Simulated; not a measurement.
Input (wB97X/def2-TZVPD):

Input:
```yaml
crystal:
  periodic: [false, false, false]
  atoms:
    - {symbol: F, position_ang: [0.05224524, -0.11262813, -1.41362780]}
    - {symbol: H, position_ang: [-0.00015039, -0.21968391, -0.48950320]}
    - {symbol: F, position_ang: [-0.05488870, 0.03424499, 1.29652187]}
    - {symbol: H, position_ang: [0.02394154, 0.92513222, 1.54345662]}
basis:
  gaussian:
    orbitals: def2-TZVPD
hamiltonian:
  xc: {name: wB97X}
total_charge: -1
magnetization: {spin_polarized: true, initial_magnetization: 1}
```

Output:

```
Functional definition: wB97X
integrals: 0.02 GiB planned
496 factors; their error is unknown
integrals: 0.06 GiB planned
176 factors; integrals over basis functions are off by at most 1.3e-5 eV
mean field: 0.35 GiB planned
mean field evaluation 1: about -5465.2903 eV, gradient 2.0e1 eV
mean field evaluation 2: about -5465.6519 eV, gradient 2.1e1 eV
mean field evaluation 4: about -5466.6455 eV, gradient 6.1e-1 eV
mean field evaluation 8: about -5466.6535 eV, gradient 6.0e-2 eV
mean field evaluation 16: about -5466.6533 eV, gradient 4.0e-3 eV
integrals: 0.08 GiB planned
a density is far from that of the atoms, so the factors are made again for it
699 factors; integrals over basis functions are off by at most 1.3e-3 eV
180 factors; integrals over basis functions are off by at most 1.3e-5 eV
mean field: 0.41 GiB planned
mean field -5466.65325149 eV, -200.8958015614 hartree, gradient 2.3e-5 eV, S^2 0.750634; 0 other end points of the search recorded, 0 dependent functions left out
reference -5466.65324897 eV, -200.8958014689 hartree; 11, 10 occupied and 87, 88 virtual orbitals, 699 factors
Total energy: -5466.65324897 eV, -200.8958014689 hartree
```
